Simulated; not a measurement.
Coulomb parameter of the 5f shell of the neptunium ion Np3+ in the model configuration [Rn] 5f3 6d1, as a second difference U = [E(n + 0.5) + E(n - 0.5) - 2 E(n)] / (0.5)^2 with all orbitals relaxed. "Bare": the charge of the atom changes with n. "Screened": the 6d shell takes up the change at fixed total charge, which measures U(5f,5f) + U(6d,6d) - 2 U(5f,6d). Calculated with a radial shooting solver on a logarithmic mesh with Libxc functionals: scalar-relativistic Kohn-Sham, SCAN, spin-unpolarised, spherical densities, finite nucleus; meta-GGA in the generalised Kohn-Sham scheme; Fermi nuclear charge, rms radius 5.7436 fm.

case              configuration  E - E(n) (eV)
start              [Rn] 5f3 6d1          0.000
bare +0.5        [Rn] 5f3.5 6d1        -13.570
bare -0.5        [Rn] 5f2.5 6d1         17.066
screened +0.5  [Rn] 5f3.5 6d0.5         -3.139
screened -0.5  [Rn] 5f2.5 6d1.5          3.721

U(bare) = 13.982 eV, U(screened by 6d) = 2.330 eV, against the Slater integral F0(5f,5f) = 19.098 eV with frozen orbitals.

Time and hardware: 5 timed runs behind this took 0.17 to 0.2 s of wall time each (median 0.18 s), on one thread (processor not recorded).
